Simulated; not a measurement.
By single points with PBE-D3(BJ)/def2-SVP this is an excited spin state. This state lies 0.57 eV above the relaxed state of multiplicity 1.

A geometry relaxed with PBE-D3(BJ)/def2-SVP, charge 0, multiplicity 3:

```xyz
42

C      0.0004    -0.7129    -0.0006
H     -4.6349    -3.4393    -0.0060
H     -2.4590     4.6759     0.0002
H      0.0027    -4.6578    -0.0046
H     -4.6706     0.9640    -0.0035
H     -2.4536    -4.6788    -0.0061
C      3.7028    -1.4815     0.0023
C     -1.2482    -1.4283    -0.0022
H     -4.6389     3.4339    -0.0026
C     -1.2499     1.4268     0.0000
C      1.2482     1.4283     0.0025
C      2.4709     3.5781     0.0055
C     -2.4751     3.5753    -0.0003
C     -2.4946    -0.7297    -0.0025
H      4.6695     0.9694     0.0061
H      4.6349     3.4393     0.0079
H      4.6389    -3.4339     0.0011
C     -3.6879     2.8801    -0.0017
C     -2.4955     0.7268    -0.0016
C     -3.7010    -1.4858    -0.0037
C      1.2415    -2.8720    -0.0016
C     -3.7027     1.4815    -0.0023
C      1.2499    -1.4268    -0.0001
C     -1.2415     2.8720     0.0007
H     -0.0027     4.6578     0.0031
H     -4.6695    -0.9694    -0.0037
C      3.7010     1.4858     0.0054
C     -3.6845    -2.8843    -0.0050
C     -0.0004     0.7129     0.0007
C      2.4955    -0.7268     0.0019
C     -2.4709    -3.5781    -0.0050
C     -0.0021     3.5565     0.0025
C      3.6845     2.8843     0.0065
H      2.4590    -4.6759    -0.0026
C      0.0021    -3.5565    -0.0034
C     -1.2382    -2.8734    -0.0036
C      1.2382     2.8734     0.0035
C      3.6879    -2.8801     0.0007
C      2.4946     0.7297     0.0033
H      4.6706    -0.9640     0.0039
H      2.4536     4.6788     0.0063
C      2.4751    -3.5753    -0.0013
```

Question: Write the SMILES of this molecule.

Answer: bisanthene `c1cc2cc3cccc4c5cccc6cc7cccc8c(c1)c2c(c34)c(c78)c65`
